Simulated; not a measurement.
One geometry of C2H3AuFN⁺, that is Au(NCMe)F with one electron fewer, several levels of theory.

```yaml
crystal:
  periodic: [false, false, false]
  atoms:
    - {symbol: Au, position_ang: [-0.009511, 0.008658, -2.797106]}
    - {symbol: N, position_ang: [-0.006783, 0.000337, -0.861543]}
    - {symbol: C, position_ang: [-0.001069, -0.002412, 0.292038]}
    - {symbol: C, position_ang: [0.005627, -0.005543, 1.738353]}
    - {symbol: H, position_ang: [0.268399, 0.993878, 2.115011]}
    - {symbol: H, position_ang: [0.743118, -0.732396, 2.109221]}
    - {symbol: H, position_ang: [-0.989276, -0.280407, 2.118296]}
    - {symbol: F, position_ang: [-0.010505, 0.017886, -4.714269]}
basis:
  gaussian: {orbitals: def2-TZVP, initial_orbitals: start.molden}
total_charge: 1
magnetization: {spin_polarized: true, initial_magnetization: 1}
hamiltonian: {xc: pbe, dispersion: d4}
scf: {omitted_lower_state_checks: [starts]}
output: {orbitals: {seedname: orbitals}}
```

The file start.molden holds the orbitals of an earlier run on this structure, at another level or in another basis.

```sh
$ dft run in.yaml --threads 4 --pin off --events-out ev --progress --plain --max-ram 3916MiB
```

It prints (some lines left out):

```
Functional definition: PBE
  name "PBE"
  cite "Perdew, Burke & Ernzerhof, Phys. Rev. Lett. 77, 3865 (1996) doi:10.1103/PhysRevLett.77.3865"
  parent pbe
  parameter kappa = 0.804
  parameter beta = 0.06672455060314922
  exchange = pbe_x(kappa = kappa, mu = beta*pi^2/3)
  correlation = pbe_c(beta = beta)
these checks for a lower state are left out or cut short: starts
1161 factors; their error is unknown
mean field evaluation 1: about -10010.7489 eV, gradient 7.3e0 eV
mean field evaluation 2: about -10010.9122 eV, gradient 2.2e-1 eV
mean field evaluation 4: about -10010.9225 eV, gradient 4.6e0 eV
mean field evaluation 8: about -10011.0663 eV, gradient 9.1e-2 eV
mean field evaluation 16: about -10011.0663 eV, gradient 1.8e-3 eV
mean field evaluation 32: about -10011.0565 eV, gradient 1.7e0 eV
mean field -10011.06634577 eV, -367.8999024627 hartree, gradient 2.2e-6 eV, S^2 0.751135; 0 other end points of the search recorded, 0 dependent functions left out
reference -10011.06639559 eV, -367.8999042933 hartree; 25, 24 occupied and 157, 158 virtual orbitals, 1161 factors
Total energy: -10011.19593285 eV, -367.9046646998 hartree
Checks for a lower state left out: starts
```

It took 31 s on 4 threads of Arm Neoverse V2 on a shared host.

The first input with `hamiltonian: {xc: pbe0, dispersion: d4}` (abridged; 22 s):

```
Functional definition: PBE0
mean field evaluation 16: about -10009.6088 eV, gradient 9.3e-3 eV
mean field -10009.60880745 eV, -367.8463389173 hartree, gradient 8.7e-6 eV, S^2 0.751703
Total energy: -10009.71834352 eV, -367.8503642936 hartree
Checks for a lower state left out: starts
```

The first input with `hamiltonian: {xc: r2scan, dispersion: d4}` (abridged; 50 s):

```
Functional definition: r2SCAN
mean field evaluation 16: about -10015.2347 eV, gradient 3.3e-2 eV
mean field -10015.23426095 eV, -368.0530705204 hartree, gradient 8.9e-6 eV, S^2 0.752785
Total energy: -10015.26595433 eV, -368.0542352304 hartree
Checks for a lower state left out: starts
```

Geometry: PBE0-D4/def2-SVP, that of the neutral singlet.

In the def2 sets Au takes a core potential; there is no spin–orbit coupling. At PBE-D4/def2-TZVP the gap within one spin of the charge 1 doublet nearly closes, so an electron or hole may be smeared out by delocalisation error.
